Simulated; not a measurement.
Mo4+, configuration [Kr] 4d1.5 5p0.5 (fractional occupations, a model configuration).

Calculated with a radial shooting solver on a logarithmic mesh with Libxc functionals: Dirac Kohn-Sham, LDA (Slater exchange, Perdew-Wang correlation), spin-unpolarised, spherical densities, finite nucleus; open shells fill j = l - 1/2 first; Fermi nuclear charge, rms radius 4.4091 fm.

Energy parts (hartree):
part                       energy
total                 -4041.35521
kinetic                4189.55893
electron-nucleus      -9697.23044
Hartree                1584.08523
exchange-correlation   -117.76893

Orbitals (lengths in bohr, moments of r in powers of bohr; <r^-3> diverges for s and p1/2; r(max) is where P^2 peaks):
\begin{tabular}{lrrrrrr}
orbital & occ. & eigenvalue (hartree) & <r^4> & <r^-3> & <1/r> & r(max) \\ \hline
1s1/2 & 2 & -728.9967 & 7.235e-06 & - & 43.50 & 0.02290 \\
2s1/2 & 2 & -104.6319 & 0.001339 & - & 9.900 & 0.1299 \\
2p1/2 & 2 & -96.47766 & 0.0008879 & - & 9.884 & 0.1009 \\
2p3/2 & 4 & -92.56873 & 0.0009940 & 2394 & 9.411 & 0.1048 \\
3s1/2 & 2 & -19.37388 & 0.06926 & - & 3.387 & 0.3842 \\
3p1/2 & 2 & -16.26963 & 0.07157 & - & 3.289 & 0.3710 \\
3p3/2 & 4 & -15.62450 & 0.07866 & 400.2 & 3.175 & 0.3805 \\
3d3/2 & 4 & -10.11696 & 0.08168 & 58.48 & 2.989 & 0.3201 \\
3d5/2 & 6 & -9.99454 & 0.08421 & 55.75 & 2.959 & 0.3229 \\
4s1/2 & 2 & -4.19227 & 2.610 & - & 1.267 & 0.9798 \\
4p1/2 & 2 & -3.27970 & 3.711 & - & 1.158 & 1.038 \\
4p3/2 & 4 & -3.17869 & 4.047 & 62.91 & 1.127 & 1.062 \\
4d3/2 & 1.5 & -1.79759 & 11.12 & 6.085 & 0.8797 & 1.259 \\
4d5/2 & 0 & -1.78510 & 11.39 & 5.797 & 0.8732 & 1.268 \\
5p1/2 & 0.5 & -1.15487 & 104.9 & - & 0.4756 & 2.595 \\
5p3/2 & 0 & -1.13462 & 111.7 & 12.71 & 0.4670 & 2.643 \\
\end{tabular}

The highest occupied level is 5p1/2 at -31.426 eV. The configuration is held as typed, so some empty levels lie below it. The electron density at the nucleus is 9.046e+04 e/bohr^3. The density falls to 0.001 e/bohr^3 at r = 3.54 bohr. Summed over all electrons, <r^2> = 24.43 bohr^2, which gives a Langevin (diamagnetic) susceptibility term of -19.4 x 10^-6 cm^3/mol.

Time and hardware: the calculation behind this took 0.15 s of wall time on one thread (processor not recorded).
